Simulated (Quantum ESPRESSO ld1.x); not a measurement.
Values are calculated unless marked as measured or tabulated.
Question: These are the eigenvalues of the occupied orbitals of an atom or ion with whole-number occupations (eV). Level of theory: Dirac Kohn-Sham, relativistic LDA (MacDonald-Vosko exchange, VWN5 correlation), spin-unpolarised, spherical densities, point nucleus (ld1.x of Quantum ESPRESSO 7.5).

orbital   eigenvalue
1s1/2    -146039.067
2s1/2     -29138.864
2p1/2     -28195.572
2p3/2     -22132.837
3s1/2      -8313.426
3p1/2      -7891.112
3p3/2      -6453.411
3d3/2      -5822.468
3d5/2      -5546.516
4s1/2      -2932.749
4p1/2      -2738.007
4p3/2      -2337.973
4d3/2      -2039.660
4d5/2      -1967.810
4f5/2      -1574.347
4f7/2      -1553.692
5s1/2      -1357.678
5p1/2      -1272.315
5p3/2      -1144.716

Which element is it, and in what charge state? The configuration may be excited. Open shells, if any, fill j = l - 1/2 first.

Answer: Z = 101, mendelevium, charge +33: Md33+ in [Xe] 4f14. The list shows which subshells hold electrons but not how many an open one holds; the 1s level, -5366.8 hartree, gives Z - s = 103.6 by -(Z - s)^2/2, which with screening and relativity narrows Z to a few neighbours, and the depths of the outer levels then fix element, charge and occupations together.

Time and hardware: the calculation behind this took 0.8 s of wall time on one thread of Intel Xeon at 2.6 GHz. The host was shared with other jobs, which can slow a run.
